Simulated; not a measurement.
C₂H₆SZn (`C[S][Zn][CH3]`) from Hartree–Fock to CCSD(T)

```
atom   x (Å)   y (Å)   z (Å)
  C1   0.916   1.503  -1.610
  S2   0.202  -0.142  -1.947
 Zn3  -0.379  -0.808   0.040
  C4  -0.906  -1.427   1.796
  H5   0.182   2.183  -1.181
  H6   1.787   1.442  -0.959
  H7   1.235   1.906  -2.572
  H8  -1.378  -2.410   1.727
  H9  -0.039  -1.510   2.454
 H10  -1.620  -0.737   2.251
```

Charge 0, multiplicity 1. Correlated methods include outer-core shells of Zn, which these sets cover unevenly. Scalar relativity is left out up to krypton. All single points use the PBE0-D4/def2-TZVP geometry. It is one conformer, not always the lowest. Frozen core, restricted reference.

| basis | HF (Eh) | MP2 corr. |
| --- | --- | --- |
| def2-SVP | -2254.15270 | -0.79742 |
| def2-TZVPP | -2254.62485 | -1.37719 |
| def2-QZVPP | -2254.68169 | -1.46182 |

Estimate the CCSD correlation energy and the (T) correction in each basis where they were run (hartree).


| basis | CCSD corr. | (T) |
| --- | --- | --- |
| def2-SVP | -0.81554 | -0.02440 |
| def2-TZVPP | -1.33348 | -0.04264 |

Wall times of runs on this molecule (10 atoms): PBE0-D4/def2-SVP single point, 1.8 s; CCSD(T)/def2-SVP single point, 8.5 s; MP2/def2-QZVPP single point, 21 s; CCSD(T)/def2-TZVPP single point, 5.1 min. They ran on 4 threads of Arm Neoverse V2 (where recorded). Some hosts were shared with other jobs. The program was a development build.
